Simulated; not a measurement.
A set of 12 reactions (bond dissociation), with CCSD(T)/CBS values in kJ/mol:

```csv
reaction,ΔE
`C[Si](F)([SiH3])Cl` → `[CH3]`• + `F[Si]([SiH3])Cl`•,401.4
`[SiH3][O][GaH][SiH3]` → `[SiH3][O][GaH]`• + `[SiH3]`•,308.7
`C[SiH](F)OCF` → `[O]CF`• + `C[SiH]F`•,528.6
`FCCC(F)(F)F` → `[CH2]C(F)(F)F`• + `[CH2]F`•,419.3
`N[Si](F)(F)S` → `[SH]`• + `N[Si](F)F`•,421.4
`C[SiH](F)OCF` → `[CH2]F`• + `C[SiH]([O])F`•,462.3
`C[SiH](F)SS` → `[SH]`• + `C[SiH](F)[S]`•,278.5
`N[SiH](O)N[SiH3]` → `[NH][SiH](N)O`• + `[SiH3]`•,485.6
`NC[SiH](F)Br` → `[CH2]N`• + `F[SiH]Br`•,356.9
`[NH2][GaH][CH2][SiH3]` → `[CH2][SiH3]`• + `[NH2][GaH]`•,355.3
`[Cl][Ge]([Cl])([I])[I]` → `[Cl][Ge]([Cl])[I]`• + I•,295.6
`OCOC(F)F` → `[CH2]O`• + `[O]C(F)F`•,427.2
```

Computed with an electronic-structure code on PBE0-D4/def2-TZVP structures; ΔE is electronic, products minus reactants. CCSD(T)/CBS is the MP2 limit (def2-TZVPP, def2-QZVPP) plus CCSD(T) − MP2 in def2-TZVPP, frozen cores. This one scheme is used for every species, atoms too. DFT in def2-TZVPP. HSE06 is defined as in plane-wave codes. No spin–orbit coupling; open shells (•) take unrestricted orbitals. Spin–orbit coupling would lower the free atoms: strongly for I. def2 core potentials past Kr. For Br, Ga, Ge, I outer-core shells are correlated without core-valence functions, so the limit isn't a true one: a few kJ/mol of doubt a bond, and 10 to 20 or more in all where bonds break to atoms. Scalar relativity is left out up to krypton. Each species was taken in one conformer, which may not be the lowest.

Problem. Give the mean, mean absolute and largest difference (level minus CCSD(T)/CBS, kJ/mol) for: r2SCAN-D4, PBE0-D4, r2SCAN0-D4, ωB97M-V, PBE, BLYP, PBE0, HSE06, LC-ωPBE, HF/def2-SVP, CCSD(T)/def2-SVP, MP2/def2-TZVPP, SCS-MP2/def2-QZVPP, HF/CBS(def2). (An estimate is asked.)

Solution. The calculation gave: 
| level | mean | mean absolute | largest |
| --- | --- | --- | --- |
| r2SCAN-D4 | -35.2 | 35.2 | -51.7 |
| PBE0-D4 | -21.5 | 21.5 | -44.5 |
| r2SCAN0-D4 | -35.0 | 35.0 | -45.9 |
| ωB97M-V | -7.7 | 9.2 | -31.8 |
| PBE | -34.3 | 34.4 | -69.1 |
| BLYP | -60.3 | 60.3 | -80.2 |
| PBE0 | -29.7 | 29.7 | -52.5 |
| HSE06 | -29.4 | 29.4 | -52.3 |
| LC-ωPBE | -26.8 | 26.8 | -38.4 |
| HF/def2-SVP | -124.0 | 124.0 | -163.7 |
| CCSD(T)/def2-SVP | -26.6 | 26.6 | -55.2 |
| MP2/def2-TZVPP | 9.2 | 11.5 | 26.2 |
| SCS-MP2/def2-QZVPP | 8.2 | 9.1 | 22.1 |
| HF/CBS(def2) | -130.6 | 130.6 | -159.9 |

The largest T1 diagnostic in the set is 0.021, for `[O]CF`• (customary mark 0.045).

CCSD(T)/CBS is a level of theory with its own doubt, and the functionals carry their triple-zeta basis error, so these figures describe this set and don't rank the functionals.

Wall-clock times of runs on species here (2 to 13 atoms): LC-wPBE/def2-TZVPP single point (20 runs), 0.66 to 15 s each on 2 to 4 threads; CCSD(T)/def2-SVP single point (31 runs), 0.4 to 20 s each on 2 to 4 threads; r2SCAN0-D4/def2-TZVPP single point (31 runs), 0.85 to 21 s each on 2 to 4 threads; CCSD(T)/def2-QZVPP single point (6 runs), 5.5 to 73 s each on 2 threads, plus one NVIDIA H100 GPU for 2 of the runs; PBE0-D4/def2-TZVP relaxation (31 runs), 1.4 s to 2.2 min each on 2 to 4 threads; PBE0-D4/def2-TZVP vibrational analysis (31 runs), 3.1 s to 4.1 min each on 2 to 4 threads. They ran on various AMD EPYC, Arm Neoverse and Intel Xeon processors (where recorded). Some hosts and some GPUs were shared with other jobs. The program was a development build.
